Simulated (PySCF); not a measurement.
# Nuclear quadrupole coupling in W(C2H2)(CO)5

W(C2H2)(CO)5, C₇H₂O₅W (singlet state).
Cartesian coordinates in Å at the PBE0-D3(BJ)/def2-SVP level; atoms count from 1:
```
atom  x, y, z in Å
W1    -0.0027   -0.0056   -0.2756
C2     0.0439    0.6168    1.9700
C3    -0.0416   -0.6320    1.9704
H4     0.1133    1.5944    2.4288
H5    -0.1072   -1.6123    2.4235
C6    -0.0148   -0.0014   -2.3032
O7    -0.0235    0.0010   -3.4512
C8     2.0630   -0.1365   -0.2362
O9     3.2040   -0.2061   -0.2275
C10   -2.0692    0.1278   -0.2245
O11   -3.2099    0.2014   -0.2146
C12    0.1336    2.0552   -0.4089
O13    0.2056    3.1918   -0.4956
C14   -0.1312   -2.0668   -0.4130
O15   -0.1959   -3.2039   -0.4984
```

Field gradients from the PBE0/pcSseg-1 (def2-TZVP on W) density (PySCF, non-relativistic but for the core potentials past Kr), principal values in atomic units, ordered |Vxx| ≤ |Vyy| ≤ |Vzz|:

```tsv
atom	Vxx	Vyy	Vzz
O7	-0.1709	-0.2257	0.3966
O9	0.1143	0.1583	-0.2726
O11	0.1167	0.1572	-0.2739
O13	0.1046	0.1604	-0.2650
O15	0.1049	0.1602	-0.2651
```

Problem. Find the asymmetry η = (Vxx − Vyy)/Vzz and the couplings χ = eQV/h (234.96 MHz × Q in barn × V in au), with Q(17O) = −0.0256 b.

Solution. 
| atom | environment | nucleus | η | χzz (MHz) | χxx (MHz) | χyy (MHz) |
| --- | --- | --- | --- | --- | --- | --- |
| O7 | oxygen bonded to C | 17O | 0.14 | -2.385 | 1.028 | 1.357 |
| O9 | oxygen bonded to C | 17O | 0.16 | 1.639 | -0.687 | -0.952 |
| O11 | oxygen bonded to C | 17O | 0.15 | 1.647 | -0.702 | -0.946 |
| O13 | oxygen bonded to C | 17O | 0.21 | 1.594 | -0.629 | -0.965 |
| O15 | oxygen bonded to C | 17O | 0.21 | 1.595 | -0.631 | -0.964 |

Problem. What is Vzz at O9 in SI units (1 au = 9.71736 × 10²¹ V/m²)?

Solution. -0.2726 au = -2.649 × 10²¹ V/m².

Problem. And the gradient at the other heavy atoms, for which no coupling is worked out here?

Solution. 
| atom | environment | Vzz (au) | η |
| --- | --- | --- | --- |
| C2 | carbon bonded to C, W and H | -0.341 | 0.03 |
| C3 | carbon bonded to C, W and H | -0.342 | 0.04 |
| C6 | carbon bonded to O and W | -0.725 | 0.23 |
| C8 | carbon bonded to O and W | -0.781 | 0.04 |
| C10 | carbon bonded to O and W | -0.781 | 0.04 |
| C12 | carbon bonded to O and W | -0.774 | 0.04 |
| C14 | carbon bonded to O and W | -0.774 | 0.04 |

Geometry: PBE0-D3(BJ)/def2-SVP; no solvent, vibrations or thermal averaging. Atoms past krypton carry effective core potentials; spin–orbit coupling is left out. The small basis limits the accuracy of the gradients.

Cost: the PBE0/pcSseg-1 W:def2-TZVP NMR shielding run behind this (15 atoms in its input) took 3.3 min of wall time on one thread of AMD EPYC, with a peak memory of 1.5 GiB. The host was shared, so the time is rough.
